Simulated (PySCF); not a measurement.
A species of formula C7H9NOS has this rotational fingerprint, computed with PBE0/pcSseg-1 in PySCF (dipole) on a GFN2-xTB geometry, gas phase:

```
Rotational constants : A = 1400, B = 1107, C = 844.6 MHz
Dipole components    : |μa| = 0.88 D, |μb| = 1.89 D, |μc| = 0.03 D
Inertial defect      : -219.19 u·Å²
κ                    : -0.05
```

Question: Which structure is it? (One computed conformer of each.)
A. `[CH2:1]=[C:2]1[C@@H:3]([C:4]#[N:5])[C@H:6]([CH3:7])[CH2:8][S@@:9]1=[O:10]` with C1–C2–C3–C4 87°, C2–C3–C6–C7 77°, C3–C6–C8–S9 43°, C6–C8–S9–O10 81°
B. `[CH:1]#[C:2][C@@H:3]1[CH2:4][NH:5][C:6](=[O:7])[C@H:8]1[S:9][CH3:10]` with C6–C8–S9–C10 -72°, C2–C3–C4–N5 -92°, C3–C4–N5–C6 -17°, C4–N5–C6–O7 -178°, N5–C6–C8–S9 -100°
C. `[CH:1]#[C:2][CH2:3][S:4][C@H:5]([C:6]#[N:7])[O:8][CH2:9][CH3:10]` with C2–C3–S4–C5 -60°, C3–S4–C5–C6 -69°, S4–C5–O8–C9 -70°, C5–O8–C9–C10 -176°
D. `[CH3:1][C:2](=[S:3])[C@@H:4]1[CH:5]=[CH:6][C@@H:7]1[NH:8][CH:9]=[O:10]` with C1–C2–C4–C5 -156°, C6–C7–N8–C9 174°, C7–N8–C9–O10 -5°

Answer: D. It is CC(=S)[C@@H]1C=C[C@@H]1NC=O, an asymmetric top, point group C1. The candidates at the same level (rigid rotor, commonest isotopes):

```tsv
SMILES	A (MHz)	B (MHz)	C (MHz)	μa (D)	μb (D)	μc (D)	Δ (u·Å²)	point group	rotor
C#CCS[C@H](C#N)OCC	1423	757.4	622.5	0.28	4.36	0.47	-210.42	C1	asymmetric top
CC(=S)[C@@H]1C=C[C@@H]1NC=O	1400	1107	844.6	0.88	1.89	0.03	-219.19	C1	asymmetric top
C#C[C@@H]1CNC(=O)[C@H]1SC	1764	870.6	768.6	1.84	0.76	1.55	-209.43	C1	asymmetric top
C=C1[C@@H](C#N)[C@H](C)C[S@@]1=O	1629	1071	900.2	0.28	1.33	1.73	-220.73	C1	asymmetric top
```

`C#CCS[C@H](C#N)OCC` has B 32 % too low; `C#C[C@@H]1CNC(=O)[C@H]1SC` has A 26 % too high; `C=C1[C@@H](C#N)[C@H](C)C[S@@]1=O` has A 16 % too high. No structure here is proved a minimum.

Cost: 4 timed runs behind this (PBE0/pcSseg-1 NMR shielding; inputs of 19 atoms) took 42 s to 2.4 min of wall time each, on one thread of Arm Neoverse V1 or Intel Xeon at 2.5 GHz. The hosts were shared with other jobs, which can slow a run.
